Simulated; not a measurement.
Reaction (formal exchange of groups at the Si–O bond): `OC[SiH](O)F` + `CF` → `OC[SiH](F)CF` + H₂O

Program: an electronic-structure code. Geometries: PBE0-D4/def2-TZVP. ΔE: electronic, gas phase. CCSD(T)/CBS adds triple-zeta CCSD(T) − MP2 to the extrapolated MP2 energy (def2 sets, frozen cores). This one scheme is used for every species. Functionals use def2-TZVPP. One conformer a species, not always the lowest.

`OC[SiH](O)F`:

```xyz
10

O     0.431    0.643   -1.506
C    -0.606    0.661   -0.517
Si   -0.043   -0.390    0.930
O     0.385   -1.870    0.398
F     1.238    0.375    1.521
H     1.175    1.147   -1.165
H    -1.489    0.220   -0.989
H    -0.880    1.685   -0.235
H    -1.005   -0.573    2.035
H     0.794   -1.898   -0.471
```

`CF`:

Z-matrix (Å, degrees):
```
C
F 1 1.376
H 1 1.092 2 109.1
H 1 1.092 2 109.1 3 -120.0
H 1 1.092 2 109.1 3 120.0
```

`OC[SiH](F)CF`:

Z-matrix (Å, degrees):
```
C
Si 1 1.875
O 1 1.424 2 110.3
H 1 1.094 2 109.4 3 -117.1
H 1 1.099 2 112.0 3 125.3
C 2 1.885 1 110.7 3 63.2
F 2 1.610 1 106.4 3 -52.6
H 2 1.485 1 113.1 3 -171.7
H 3 0.961 1 108.3 2 62.2
F 6 1.396 2 107.6 1 67.9
H 6 1.095 2 111.4 1 -50.6
H 6 1.094 2 112.7 1 -172.6
```

H₂O:

Z-matrix (Å, degrees):
```
O
H 1 0.960
H 1 0.960 2 105.1
```

| level | ΔE (kcal/mol) |
| --- | --- |
| BHLYP-D4 | 33.4 |
| PBE-QIDH | 32.2 |
| r2SCAN | 32.2 |
| HF/def2-TZVPP | 36.3 |

Problem. What does CCSD(T)/CBS give? (An estimate is asked.)

Solution. The program gave: +31.5 kcal/mol. The listed levels differ from it by 1.9, 0.7, 0.7, 4.8 kcal/mol.

Largest T1 diagnostic among the species: 0.011.

From BLYP to BHLYP (50 % exact exchange), in def2-TZVPP and without D4, ΔE moves by +2.6 kcal/mol. The D4 term adds −0.9 kcal/mol with B3LYP and −0.5 kcal/mol with PBE0; it sums over pairs of atoms, weighted by their polarisabilities, and B3LYP, whose exchange is more repulsive, gets the larger term. Leaving LDA and LC-ωPBE aside and taking each functional with its dispersion term where it has one, the values, not all of them listed here, spread over 4.9 kcal/mol, from revPBE-D4 to BHLYP-D4.

B3LYP here is the variant with VWN-RPA as its local correlation; programs differ in this.

CCSD(T)/CBS has its own doubt, a few kJ/mol and more with outer-core shells, so smaller differences from it don't rank the levels.

Wall-clock times of runs on species here (3 to 12 atoms): revPBE-D4/def2-TZVPP single point (4 runs), 0.2 to 3.1 s each on 2 to 4 threads; BHLYP-D4/def2-TZVPP single point (4 runs), 0.25 to 5.5 s each on 2 to 4 threads; PBE0-D4/def2-TZVPP single point (4 runs), 0.2 to 4.2 s each on 2 to 4 threads; LC-wPBE/def2-TZVPP single point (2 runs), 1.8 to 4.4 s each on 4 threads; PBE0-D4/def2-TZVP vibrational analysis (4 runs), 0.8 s to 4.3 min each on 2 to 4 threads; CCSD(T)/def2-TZVPP single point (4 runs), 0.3 s to 4 min each on 2 to 4 threads. They ran on Arm Neoverse V1 or Intel Xeon Platinum 8488C (where recorded). Some hosts were shared with other jobs. The program was a development build.
